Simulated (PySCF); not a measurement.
Ga(F)2(OMe) (CH₃F₂GaO), SMILES C[O][Ga]([F])[F].

The structure is a stationary point at r2SCAN-D4/def2-SVP. The structure was generated by enumeration; whether it is a known compound was not checked. One conformer was computed; it need not be the lowest.

Two levels are set side by side: TDA-PBE/def2-SVPD (PySCF) and TDA-M06-2X/def2-SVPD (PySCF). Vertical, same geometry. The lowest singlet is HOMO→LUMO 100 % with PBE and HOMO→LUMO 91 % with the other functional; states are paired by order. Differences are taken from unrounded values.

```json
[
 {"quantity": "lowest singlet excitation (eV)", "TDA-M06-2X": "5.93", "TDA-PBE": "4.51", "TDA-PBE minus TDA-M06-2X": "-1.42"},
 {"quantity": "lowest triplet excitation (TDA) (eV)", "TDA-M06-2X": "5.55", "TDA-PBE": "4.17", "TDA-PBE minus TDA-M06-2X": "-1.38"},
 {"quantity": "first bright state (f over 0.05) (eV)", "TDA-M06-2X": "7.67", "TDA-PBE": "6.51", "TDA-PBE minus TDA-M06-2X": "-1.16"},
 {"quantity": "its oscillator strength", "TDA-M06-2X": "0.12", "TDA-PBE": "0.07", "TDA-PBE minus TDA-M06-2X": "-0.05"}
]
```

A lower first singlet is the usual sign of a functional without exact exchange. Differences between two approximate levels are no errors against the true value.

Rough cost on one machine, each run with all the roots and properties that it gave: TDA-M06-2X against TDA-PBE about 8 times.
